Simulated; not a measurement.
CH8FNSi2 can be A, `C[SiH2]N[SiH2]F`, or B, `F[SiH2]NC[SiH3]`.

Gas-phase electronic energies from the program, PBE0-D4/def2-TZVP geometries. CBS: MP2 limit from def2 TZ/QZ plus the TZ coupled-cluster correction, frozen cores. Functionals use def2-TZVPP. B3LYP here is the variant with VWN-RPA as its local correlation; programs differ in this. Each species was taken in one conformer, which may not be the lowest.

Which is lower in electronic energy at CCSD(T)/CBS, and by how much? (Estimate.)

Computed: A, by 160.3 kJ/mol.

Give E(B) − E(A) in kJ/mol with HF/def2-TZVPP, CCSD(T)/def2-TZVPP, MP2/def2-TZVPP, CCSD/def2-TZVPP, B3LYP, B3LYP-D4, ωB97M-V. (Best estimate.)

The program gave: HF/def2-TZVPP 166.6, CCSD(T)/def2-TZVPP 158.1, MP2/def2-TZVPP 164.6, CCSD/def2-TZVPP 159.5, B3LYP 157.0, B3LYP-D4 154.0, ωB97M-V 157.3. None reverses the order clearly.

Largest T1 diagnostic: 0.011.

From PBE to PBE0 (25 % exact exchange), in def2-TZVPP and without D4, E(B) − E(A) moves by +5.3 kJ/mol.

Wall-clock times of runs on species here (13 atoms): PBE0-D4/def2-TZVPP single point (2 runs), 2.2 to 3.9 s each; CCSD(T)/def2-TZVPP single point (2 runs), 86 s to 4.8 min each. They ran on 4 threads of Arm Neoverse V1 or Intel Xeon 6975P-C. The hosts were shared, so the times are rough. The program was a development build.
